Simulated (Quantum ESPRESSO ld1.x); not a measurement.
Results of a calculation; reference values are marked as such.
Species: the tantalum ion Ta30+. Configuration: [Kr] 4d7 (the NIST ground configuration). Code: ld1.x of Quantum ESPRESSO 7.5. Model: scalar-relativistic Kohn-Sham, LDA (Slater exchange, Perdew-Zunger correlation), spin-polarised, spherical densities, point nucleus; open shells are filled with parallel spins first.

Normalised radial functions P(r) = r R(r), r in bohr:

r         3d down  4d down
0.002057   0.0002   0.0001
0.002319   0.0003   0.0002
0.002615   0.0005   0.0003
0.002948   0.0006   0.0004
0.003324   0.0009   0.0005
0.003748   0.0012   0.0007
0.00426    0.0017   0.0010
0.004803   0.0024   0.0014
0.005416   0.0033   0.0020
0.006106   0.0046   0.0027
0.006885   0.0064   0.0038
0.007762   0.0088   0.0052
0.008822   0.0123   0.0073
0.009947   0.0170   0.0101
0.01122    0.0232   0.0138
0.01265    0.0317   0.0188
0.01426    0.0432   0.0256
0.0162     0.0597   0.0354
0.01827    0.0806   0.0477
0.0206     0.1082   0.0640
0.02323    0.1443   0.0852
0.02619    0.1913   0.1127
0.02953    0.2515   0.1479
0.03356    0.3336   0.1956
0.03784    0.4303   0.2513
0.04266    0.5490   0.3191
0.0481     0.6918   0.3997
0.05423    0.8600   0.4927
0.06115    1.0527   0.5966
0.0695     1.2817   0.7152
0.07836    1.5115   0.8269
0.08835    1.7452   0.9294
0.09961    1.9686   1.0098
0.1123     2.1638   1.0527
0.1277     2.3192   1.0380
0.1439     2.3953   0.9504
0.1623     2.3887   0.7789
0.183      2.2919   0.5189
0.2063     2.1070   0.1774
0.2326     1.8474  -0.2252
0.2644     1.5150  -0.6823
0.2981     1.1841  -1.0880
0.3361     0.8669  -1.4202
0.3789     0.5903  -1.6351
0.4272     0.3708  -1.7052
0.4817     0.2128  -1.6276
0.5475     0.1054  -1.4088
0.6173     0.0485  -1.1237
0.696      0.0196  -0.8163
0.7847     0.0069  -0.5359
0.8847     0.0021  -0.3146
0.9975     0.0005  -0.1632
1.134      0.0001  -0.0696
1.278      0.0000  -0.0267
1.441      0.0000  -0.0086

3d down: eigenvalue -2833.3 eV, 0 radial nodes, <r> = 0.184 bohr, 90 % of the charge inside 0.285 bohr. 4d down: eigenvalue -1192.4 eV, 1 radial node at r = 0.218 bohr, <r> = 0.448 bohr, 90 % of the charge inside 0.654 bohr.

Run time: the calculation behind this needed 1.4 s on one thread (processor not recorded).
